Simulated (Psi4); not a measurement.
K, charge +2, doublet (a state made from the parent by changing its charge; the spin is typed, not shown lowest).

Input for Psi4:
```
memory 2 GB

molecule mol {
2 2
  K     0.000000    0.000000    0.000000
}

set basis 6-311g**
set reference uks

energy('tpss')
print_variables()
```

Question: What total energy does Psi4 with TPSS/6-311G** give?

Answer: -598.605607 Ha

Question: What is the computed <S^2> (TPSS/6-311G**)?

Answer: 0.752

Question: Give the number of basis functions at the level TPSS/6-311G**.

Answer: 39

These values belong to the state on which the SCF converged, which isn't shown to be the lowest.
